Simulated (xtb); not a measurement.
xtb input (GFN2-xTB):

```bash
xtb mol.xyz --gfn 2 --ohess tight --chrg -1 --uhf 1
```
mol.xyz:
```
2

Cs    -1.15556215    -0.80368641    -0.91811794
I      1.14967345     0.76260727     0.94408669
```

Output:

```
-----------------------------------------------------------
     |                   =====================                   |
     |                           x T B                           |
     |                   =====================                   |
     |                         S. Grimme                         |
     |          Mulliken Center for Theoretical Chemistry        |
     |                    University of Bonn                     |
      -----------------------------------------------------------

   xtb is free software: you can redistribute it and/or modify it under
   the terms of the GNU Lesser General Public License as published by
   the Free Software Foundation, either version 3 of the License, or
   (at your option) any later version.

   xtb is distributed in the hope that it will be useful,
   but WITHOUT ANY WARRANTY; without even the implied warranty of
   MERCHANTABILITY or FITNESS FOR A PARTICULAR PURPOSE.  See the
   GNU Lesser General Public License for more details.

   Cite this work as:
   * C. Bannwarth, E. Caldeweyher, S. Ehlert, A. Hansen, P. Pracht,
     J. Seibert, S. Spicher, S. Grimme, WIREs Comput. Mol. Sci., 2020, 11,
     e01493. DOI: 10.1002/wcms.1493

   for GFN2-xTB:
   * C. Bannwarth, S. Ehlert and S. Grimme., J. Chem. Theory Comput., 2019,
     15, 1652-1671. DOI: 10.1021/acs.jctc.8b01176
   for GFN1-xTB:
   * S. Grimme, C. Bannwarth, P. Shushkov, J. Chem. Theory Comput., 2017,
     13, 1989-2009. DOI: 10.1021/acs.jctc.7b00118
   for GFN0-xTB:
   * P. Pracht, E. Caldeweyher, S. Ehlert, S. Grimme, ChemRxiv, 2019, preprint.
     DOI: 10.26434/chemrxiv.8326202.v1
   for GFN-FF:
   * S. Spicher and S. Grimme, Angew. Chem. Int. Ed., 2020, 59, 15665-15673.
     DOI: 10.1002/anie.202004239

   for ALPB and GBSA implicit solvation:
   * S. Ehlert, M. Stahn, S. Spicher, S. Grimme, J. Chem. Theory Comput.,
     2021, 17, 4250-4261. DOI: 10.1021/acs.jctc.1c00471

   for ddCOSMO and CPCM-X implicit solvation:
   * M. Stahn, S. Ehlert, S. Grimme, J. Phys. Chem. A,
     2023, XX, XXXX-XXXX. DOI: 10.1021/acs.jpca.3c04382

   for DFT-D4:
   * E. Caldeweyher, C. Bannwarth and S. Grimme, J. Chem. Phys., 2017,
     147, 034112. DOI: 10.1063/1.4993215
   * E. Caldeweyher, S. Ehlert, A. Hansen, H. Neugebauer, S. Spicher,
     C. Bannwarth and S. Grimme, J. Chem. Phys., 2019, 150, 154122.
     DOI: 10.1063/1.5090222
   * E. Caldeweyher, J.-M. Mewes, S. Ehlert and S. Grimme, Phys. Chem. Chem. Phys.
     2020, 22, 8499-8512. DOI: 10.1039/D0CP00502A

   for sTDA-xTB:
   * S. Grimme and C. Bannwarth, J. Chem. Phys., 2016, 145, 054103.
     DOI: 10.1063/1.4959605

   in the mass-spec context:
   * V. Asgeirsson, C. Bauer and S. Grimme, Chem. Sci., 2017, 8, 4879.
[...]

Wiberg/Mayer (AO) data.
largest (>0.10) Wiberg bond orders for each atom

 ---------------------------------------------------------------------------
     #   Z sym  total        # sym  WBO       # sym  WBO       # sym  WBO
 ---------------------------------------------------------------------------
     1  55 Cs   0.105 --     2 I    0.105
     2  53 I    0.105 --     1 Cs   0.105
 ---------------------------------------------------------------------------

molecular dipole:
                 x           y           z       tot (Debye)
 q only:       -2.934      -1.958      -2.399
   full:       -2.504      -1.666      -2.052       9.254
molecular quadrupole (traceless):
                xx          xy          yy          xz          yz          zz
 q only:       -4.828     -10.956       4.182     -13.336      -8.935       0.646
  q+dip:       -6.486     -14.793       5.517     -17.853     -12.023       0.969
   full:       -6.862     -15.658       5.826     -18.882     -12.721       1.035

           -------------------------------------------------
          |                Geometry Summary                 |
           -------------------------------------------------
Molecule has the following symmetry elements: (Cinf) (sigma)
It seems to be the Cinfv point group

      molecular mass/u    :      259.8099239
   center of mass at/Å    :       -0.0433599      -0.0479995      -0.0196634
  moments of inertia/u·Å² :       -0.7153398E-13   0.1680857E+04   0.1680857E+04
rotational constants/cm⁻¹ :       -0.2356591E+15   0.1002919E-01   0.1002919E-01

           -------------------------------------------------
          |               Frequency Printout                |
           -------------------------------------------------
 vibrational frequencies (cm⁻¹)
eigval :        0.00     0.00     0.00     0.00     0.00    28.75
 reduced masses (amu)
   1:129.84   2:129.84   3:129.97   4:129.97   5:129.97   6:129.84
 IR intensities (km·mol⁻¹)
   1:  2.30   2:  2.30   3:  3.75   4:  3.75   5:  3.75   6:  8.15
 Raman intensities (Ä⁴*amu⁻¹)
   1:  0.00   2:  0.00   3:  0.00   4:  0.00   5:  0.00   6:  0.00
 output can be read by thermo (or use thermo option).
 writing <g98.out> molden fake output.
 recommended (thermochemical) frequency scaling factor: 1.0
           -------------------------------------------------
          |             Thermodynamic Functions             |
           -------------------------------------------------

cin symmetry found (for desy threshold:  0.10E+00) used in thermo

          ...................................................
          :                      SETUP                      :
          :.................................................:
          :  # frequencies                           1      :
          :  # imaginary freq.                       0      :
          :  linear?                              true      :
          :  only rotor calc.                    false      :
          :  symmetry                              cin      :
          :  rotational number                       1      :
          :  scaling factor                  1.0000000      :
          :  rotor cutoff                   50.0000000 cm⁻¹ :
          :  imag. cutoff                  -20.0000000 cm⁻¹ :
          :.................................................:

    mode    ω/cm⁻¹     T·S(HO)/kcal·mol⁻¹    T·S(FR)/kcal·mol⁻¹   T·S(vib)
   ------------------------------------------------------------------------
       1     28.75    -1.76311 (  9.86%)    -1.22028 ( 90.14%)    -1.27381
   ------------------------------------------------------------------------

   temp. (K)  partition function   enthalpy   heat capacity  entropy
                                   cal/mol     cal/K/mol   cal/K/mol   J/K/mol
 298.15  VIB   7.72                  552.344      1.091      4.272
         ROT  0.207E+05              592.502      1.987     21.733
         INT  0.159E+06             1144.845      3.079     26.005
         TR   0.405E+28             1481.254      4.968     42.545
         TOT                        2626.0992     8.0467    68.5500   286.8131

       T/K    H(0)-H(T)+PV         H(T)/Eh          T*S/Eh         G(T)/Eh
   ------------------------------------------------------------------------
    298.15    0.418496E-02    0.425046E-02    0.325703E-01   -0.283198E-01
   ------------------------------------------------------------------------

         :::::::::::::::::::::::::::::::::::::::::::::::::::::
         ::                  THERMODYNAMIC                  ::
         :::::::::::::::::::::::::::::::::::::::::::::::::::::
         :: total free energy          -4.246350600943 Eh   ::
         ::.................................................::
         :: total energy               -4.218030762417 Eh   ::
         :: zero point energy           0.000065508261 Eh   ::
         :: G(RRHO) w/o ZPVE           -0.028385346787 Eh   ::
         :: G(RRHO) contrib.           -0.028319838526 Eh   ::
         :::::::::::::::::::::::::::::::::::::::::::::::::::::

optimized geometry written to: xtbopt.xyz

           -------------------------------------------------
          | TOTAL ENERGY               -4.218030762417 Eh   |
          | TOTAL ENTHALPY             -4.213780298669 Eh   |
          | TOTAL FREE ENERGY          -4.246350600943 Eh   |
Note: The following floating-point exceptions are signalling: IEEE_UNDERFLOW_FLAG IEEE_DENORMAL
normal termination of xtb
          | GRADIENT NORM               0.000015460477 Eh/α |
          | HOMO-LUMO GAP               2.325150644952 eV   |
           -------------------------------------------------

------------------------------------------------------------------------
------------------------------------------------------------------------
 total:
 SCF:
 ANC optimizer:
 analytical hessian:
```
